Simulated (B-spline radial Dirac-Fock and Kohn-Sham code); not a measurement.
# Compton profile of Am¹⁸⁺

System: the Am¹⁸⁺ ion, [Xe] 4f14 5d9.

The run's input, task.json:

```json
{"items": [{
  "Z": 95,
  "q": 18,
  "cfg": [[1, 0, 2], [2, 0, 2], [2, 1, 6], [3, 0, 2], [3, 1, 6], [3, 2, 10], [4, 0, 2], [4, 1, 6], [4, 2, 10], [4, 3, 14], [5, 0, 2], [5, 1, 6], [5, 2, 9]],
  "A": 243,
  "rrms": 5.9048,
  "do": ["scatter"],
  "s": [0.0, 0.05, 0.1, 0.15, 0.2, 0.25, 0.3, 0.35, 0.4, 0.45, 0.5, 0.6, 0.7, 0.8, 0.9, 1.0, 1.1, 1.2, 1.4, 1.6, 1.8, 2.0, 2.5, 3.0, 3.5, 4.0, 5.0, 6.0],
  "pz": [0, 0.1, 0.2, 0.3, 0.4, 0.5, 0.6, 0.8, 1.0, 1.2, 1.4, 1.6, 1.8, 2.0, 2.5, 3.0, 4.0, 5.0, 7.0, 10.0, 15.0, 20.0, 30.0, 40.0, 60.0, 100.0],
  "hv_scatter": [1000, 2000, 5000, 17479.3, 20000, 30000, 100000, 1000000]
}]}
```

Launch: `python xray_run.py task.json out`

These are calculated numbers from a B-spline atomic structure program; the model is the impulse approximation on Dirac-Fock densities. pz is in atomic units of momentum; subshell profiles are per electron, for a selection of subshells; open shells are spread over both j values by their weights.

| pz | J total | J 3s1/2 | J 3p1/2 | J 4p3/2 | J 5d5/2 |
| --- | --- | --- | --- | --- | --- |
| 0 | 4.981 | 0.0556 | 0.0323 | 0.0757 | 0.125 |
| 0.3 | 4.970 | 0.0556 | 0.0323 | 0.0757 | 0.125 |
| 0.4 | 4.961 | 0.0555 | 0.0323 | 0.0757 | 0.125 |
| 0.5 | 4.949 | 0.0554 | 0.0323 | 0.0757 | 0.125 |
| 0.6 | 4.935 | 0.0553 | 0.0323 | 0.0757 | 0.125 |
| 0.8 | 4.898 | 0.0551 | 0.0323 | 0.0757 | 0.125 |
| 1 | 4.848 | 0.0548 | 0.0323 | 0.0756 | 0.125 |
| 1.2 | 4.785 | 0.0544 | 0.0323 | 0.0755 | 0.124 |
| 1.4 | 4.707 | 0.0540 | 0.0323 | 0.0753 | 0.123 |
| 1.6 | 4.614 | 0.0535 | 0.0323 | 0.0750 | 0.122 |
| 1.8 | 4.506 | 0.0530 | 0.0323 | 0.0745 | 0.120 |
| 2 | 4.382 | 0.0524 | 0.0323 | 0.0739 | 0.116 |
| 2.5 | 4.019 | 0.0506 | 0.0323 | 0.0718 | 0.104 |
| 3 | 3.613 | 0.0486 | 0.0322 | 0.0684 | 0.0850 |
| 4 | 2.873 | 0.0437 | 0.0320 | 0.0581 | 0.0440 |
| 5 | 2.377 | 0.0382 | 0.0314 | 0.0448 | 0.0177 |
| 7 | 1.797 | 0.0269 | 0.0295 | 0.0204 | 0.00677 |
| 10 | 1.133 | 0.0135 | 0.0241 | 0.00642 | 0.00480 |
| 15 | 0.5622 | 0.00491 | 0.0126 | 0.00509 | 0.000735 |
| 20 | 0.3243 | 0.00426 | 0.00489 | 0.00213 | 0.000490 |
| 30 | 0.1322 | 0.00258 | 0.00122 | 0.000393 | 0.000249 |
| 40 | 0.06404 | 0.000747 | 0.00114 | 0.000352 | 7.05e-05 |
| 60 | 0.02118 | 0.000134 | 0.000566 | 0.000117 | 5.66e-06 |
| 100 | 0.005115 | 9.06e-05 | 8.53e-05 | 9.18e-06 | < 1e-6 |

J(0) = 4.981. The 5d5/2 subshell gives the largest part, 14 %.

Mean momentum ⟨p⟩ by subshell (a.u.): 1s1/2 119, 2s1/2 42.1, 2p1/2 54.4, 2p3/2 42.9, 3s1/2 20.7, 3p1/2 24.7, 3p3/2 21.2, 3d3/2 25.5, 3d5/2 24.5, 4s1/2 11.1, 4p1/2 12.6, 4p3/2 11.1, 4d3/2 12.6, 4d5/2 12.1, 4f5/2 13.3, 4f7/2 13.1, 5s1/2 5.79, 5p1/2 6.27, 5p3/2 5.70, 5d3/2 6.03, 5d5/2 5.86.
